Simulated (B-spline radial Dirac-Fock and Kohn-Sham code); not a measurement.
# Auger decay of the 3d3/2 hole in Hs⁴⁺

System: hassium as Hs⁴⁺, [Rn] 5f14 6d4 (predicted ground configuration).

Model: independent-particle radiative and Coulomb Auger rates from relativistic LDA hole-state orbitals, with Dirac-Fock energies. Program: a radial B-spline solver. Kinetic energies are configuration averages from the vacuum level; the two-hole energies are estimated from single-hole states.

```tsv
transition	kinetic energy (eV)	width (meV)	share (%)
M4-M5O4	45.62	232	4.2
M4-M5O6	251.3	324	5.9
M4-N3N4	2611.2	213	3.9
M4-N4N4	2972.4	204	3.7
M4-N4N5	3072.2	388	7.1
M4-N4N6	3551.6	256	4.7
M4-N4N7	3575.7	295	5.4
M4-N5N6	3648.3	320	5.8
M4-N6N6	4123.9	317	5.8
M4-N6N7	4150.8	894	16.2
```

The listed channels hold 63 % of the non-radiative rate. Summed by principal shells, of 5.51 eV in all: MNN 64.6 %, MNO 20.7 %, MMO 11.3 %, MOO 1.7 %, MNP 1.1 %, MMP 0.4 %.

Values without a named source are computed, but for edge energies of neutral atoms, which are taken from tables.
